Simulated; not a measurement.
Start from `CC(C)NB(F)Cl` and change one atom or group to get `CC(C)[NH][InH][Cl]`.

PBE0-D4/def2-TZVP geometries, multiplicity 1. Each molecule was computed in one conformer, which needn't be the lowest.

Elements past krypton have def2 core potentials.

```json
{"property": "HOMO energy (ωB97M-V/def2-TZVPP) / eV", "`CC(C)NB(F)Cl`": "-10.13"}
{"property": "size of the dipole moment (B3LYP/def2-TZVPP) / D", "`CC(C)NB(F)Cl`": "3.02"}
{"property": "size of the dipole moment (ωB97M-V/def2-TZVPP) / D", "`CC(C)NB(F)Cl`": "2.98"}
{"property": "HOMO energy (PBE0/def2-TZVPP) / eV", "`CC(C)NB(F)Cl`": "-7.83"}
{"property": "LUMO energy (PBE/def2-TZVPP) / eV", "`CC(C)NB(F)Cl`": "-0.08"}
{"property": "LUMO energy (B3LYP/def2-TZVPP) / eV", "`CC(C)NB(F)Cl`": "0.37"}
```

(1) Give the same properties after the change, and the shifts. (Estimate.)

Results:

(1) The calculation gave: 
| property | `CC(C)[NH][InH][Cl]` | shift |
| --- | --- | --- |
| HOMO energy (ωB97M-V/def2-TZVPP) / eV | -9.07 | 1.06 |
| size of the dipole moment (B3LYP/def2-TZVPP) / D | 3.48 | 0.46 |
| size of the dipole moment (ωB97M-V/def2-TZVPP) / D | 3.41 | 0.43 |
| HOMO energy (PBE0/def2-TZVPP) / eV | -6.76 | 1.07 |
| LUMO energy (PBE/def2-TZVPP) / eV | -1.79 | -1.71 |
| LUMO energy (B3LYP/def2-TZVPP) / eV | -1.38 | -1.75 |

With PBE0 the HOMO rises by 1.07 eV and the LUMO falls by 1.82 eV, so the gap narrows by about 2.89 eV. PBE moves the HOMO by 0.94 eV and ωB97M-V by 1.06 eV. Dipoles are sizes alone; their direction can turn.

B3LYP here is the variant with VWN-RPA as its local correlation; programs differ in this.

Positive LUMOs are unbound, so they and the gaps depend on the basis.

Wall times of runs on species here (15 atoms): wB97M-V/def2-TZVPP single point (2 runs), 3.5 to 8.5 s each; PBE0-D4/def2-TZVPP single point (2 runs), 2.3 to 12 s each; PBE0-D4/def2-TZVP relaxation (2 runs), 20 to 61 s each. They ran on one NVIDIA H100 GPU, with 2 threads of AMD EPYC 7R13. The hosts and some GPUs were shared, and the program was a development build.
